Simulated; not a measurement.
Reactions of CH6B2SSi, SMILES `[SiH3]SB1BC1`.

Calculated with an electronic-structure code (gas phase, PBE0-D4/def2-TZVP geometries, no zero-point term in ΔE). CCSD(T)/CBS is the MP2 limit (def2-TZVPP, def2-QZVPP) plus CCSD(T) − MP2 in def2-TZVPP, frozen cores. This one scheme is used for every species, atoms too. Open shells (•) are unrestricted, without spin–orbit coupling. Spin–orbit coupling would lower the free atoms: a little for B, C, S, Si. Elements past krypton have def2 core potentials. Bonds to I are less sure, by a few kJ/mol each and by 10 to 20 or more in all where they break to atoms, as the def2 sets lack core-valence functions. One conformer a species, not always the lowest. Close contacts that the SMILES don't draw, and that count in the energies: H···B 1.43 Å in `IB1BC1`; H···B 1.43 Å in `B1BC1`.

(1) Order these by ΔE at CCSD(T)/CBS, lowest first. (An estimate is asked.)
A. `[SiH3]SB1BC1` + `OCF` → `FB1BC1` + `OCS[SiH3]`
B. `[SiH3]SB1BC1` + `C=C(C)I` → `IB1BC1` + `C=C(C)S[SiH3]`
C. `[SiH3]SB1BC1` + CH₃SH → `B1BC1` + `[SiH3]SCS`
D. `[SiH3]SB1BC1` + H₂ → `B1BC1` + `[SiH3]S`
E. `[SiH3]SB1BC1` → 2 B• + C• + 6 H• + S• + Si•
F. `[SiH3]SB1BC1` + NH₃ → `NB1BC1` + `[SiH3]S`

Largest T1 diagnostic: 0.014, for `[SiH3]SB1BC1`.

Results:

(1) A (-13.3 kcal/mol), F (-7.5 kcal/mol), B (+0.4 kcal/mol), D (+8.4 kcal/mol), C (+24.7 kcal/mol), E (+908.3 kcal/mol).

Wall times of runs on species here (2 to 13 atoms): PBE0-D4/def2-TZVPP single point (14 runs), 0.05 to 5.5 s each; PBE0-D4/def2-TZVP vibrational analysis (12 runs), 0.15 s to 3.5 min each. They ran on 2 to 4 threads of various AMD EPYC, Arm Neoverse and Intel Xeon processors (where recorded). Some hosts were shared, and the program was a development build.
